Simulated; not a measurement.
Calculated with an electronic-structure code (gas phase, PBE0-D4/def2-TZVP geometries, no zero-point term in ΔE). CCSD(T)/CBS is the MP2 limit (def2-TZVPP, def2-QZVPP) plus CCSD(T) − MP2 in def2-TZVPP, frozen cores. This one scheme is used for every species. Functionals use def2-TZVPP. HSE06 is defined as in plane-wave codes. For Ga outer-core shells are correlated without core-valence functions, which leaves a few kJ/mol of doubt a bond. Scalar relativity is left out up to krypton. One conformer a species, not always the lowest.

`[NH2][AlH][GaH2]` + `C=N` → `C=[N][AlH][NH2]` + `[GaH3]`  (cleavage of the Al–Ga bond)

Is it downhill or uphill in electronic energy at CCSD(T)/CBS, and by how much? (An estimate is asked.)

The calculation gave: Downhill: ΔE = -41.2 kJ/mol.

What do these levels give: revPBE-D4, r2SCAN-D4, B97M-V, r2SCAN0-D4, HSE06-D4, ωB97M-V, BLYP, PBE0, BHLYP, HF/def2-SVP, CCSD/def2-SVP, MP2/def2-QZVPP? (Best estimate.)

Computed: revPBE-D4 -35.3, r2SCAN-D4 -49.2, B97M-V -56.2, r2SCAN0-D4 -49.0, HSE06-D4 -36.6, ωB97M-V -49.8, BLYP -44.8, PBE0 -36.2, BHLYP -53.3, HF/def2-SVP -61.3, CCSD/def2-SVP -45.3, MP2/def2-QZVPP -53.1 kJ/mol.

What do rigid-rotor, harmonic-oscillator terms from PBE0-D4/def2-TZVP frequencies (298.15 K, 1 bar) make of the CCSD(T)/CBS value? (Best estimate.)

Computed: ΔZPE = -13.0 kJ/mol, ΔH = -53.8 kJ/mol, ΔS = -20 J/(mol·K), ΔG = -47.7 kJ/mol.

Largest T1 diagnostic among the species: 0.013.

Leaving LDA and LC-ωPBE aside and taking each functional with its dispersion term where it has one, the values, not all of them listed here, spread over 23.0 kJ/mol, from B97M-V to PBE-D4. LDA lies −9.4 kJ/mol from PBE without D4. From BLYP to BHLYP (50 % exact exchange), in def2-TZVPP and without D4, ΔE moves by −8.5 kJ/mol. In def2-TZVPP, CCSD(T) changes the Hartree–Fock value by +15.2 kJ/mol (the triples alone add +1.4 kJ/mol) and MP2 changes it by +4.1 kJ/mol.

Wall-clock times of runs on species here (4 to 9 atoms): HSE06-D4/def2-TZVPP single point, 1 s; PBE0-D4/def2-TZVPP single point (4 runs), 0.75 to 2.9 s each; r2SCAN-D4/def2-TZVPP single point (4 runs), 1.3 to 5 s each; B97M-V/def2-TZVPP single point (4 runs), 2.4 to 10 s each; MP2/def2-QZVPP single point (2 runs), 18 s each; PBE0-D4/def2-TZVP vibrational analysis (4 runs), 11 s to 2 min each. They ran on 2 threads of AMD EPYC 7B13 or Arm Neoverse V1 (where recorded). Some hosts were shared, and the program was a development build.
